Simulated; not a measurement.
Geometry optimisation, RKS revPBE-D4/6-31G*.

input.yaml

```yaml
crystal:
  periodic: [false, false, false]
  atoms:
    - { symbol: Al, position_ang: [0.022501, -0.210417, 0.008766] }
    - { symbol: F, position_ang: [-0.029005, -0.321859, 1.689439] }
    - { symbol: C, position_ang: [1.702459, -0.09119, -0.977527] }
    - { symbol: H, position_ang: [2.080574, -1.088487, -1.266366] }
    - { symbol: H, position_ang: [1.570168, 0.49282, -1.905053] }
    - { symbol: H, position_ang: [2.478961, 0.400383, -0.366692] }
    - { symbol: F, position_ang: [-1.463698, -0.252247, -0.758115] }
    - { symbol: H, position_ang: [0.061538, 2.368042, 0.992731] }
    - { symbol: H, position_ang: [0.045501, 1.785854, 1.403217] }
basis:
  gaussian: { orbitals: "6-31G*" }
hamiltonian:
  xc: revpbe
  dispersion: d4
relax:
  f_tol: 0.03
  max_steps: 50
```

Launched with:

```bash
$ dft run input.yaml --threads 1 --pin off --max-ram 2048MiB --backend cpu --events-out ev --progress --plain --runs-dir out
```

**Question.** Where does it end, and by what steps?

**Answer.** The run converged. After 8 steps the energy has fallen by 0.075 eV; F2 moved furthest, 0.33 Å.

```
step  energy less start (eV)  largest force component (eV/Å)  accepted
   0                  0.0000                           1.288       yes
   1                 -0.0588                           0.404       yes
   2                 -0.0622                           0.446       yes
   3                 -0.0690                           0.312       yes
   4                 -0.0718                           0.156       yes
   5                 -0.0739                           0.088       yes
   6                 -0.0745                           0.065       yes
   7                 -0.0750                           0.039       yes
   8                 -0.0751                           0.021       yes
```

```xyz
9
Properties=species:S:1:pos:R:3
Al 0.020 -0.269 0.061
F -0.003 -0.649 1.693
C 1.687 -0.059 -0.933
H 2.042 -1.034 -1.316
H 1.556 0.608 -1.802
H 2.484 0.354 -0.291
F -1.475 -0.185 -0.688
H 0.080 2.333 0.716
H 0.078 1.983 1.380
```

Whether the end is a true minimum wasn't checked by a vibrational analysis.

Run time: 11 s on 1 thread of Intel(R) Xeon(R) 6975P-C (Granite Rapids), on a shared host, peak memory 0.17 GiB.
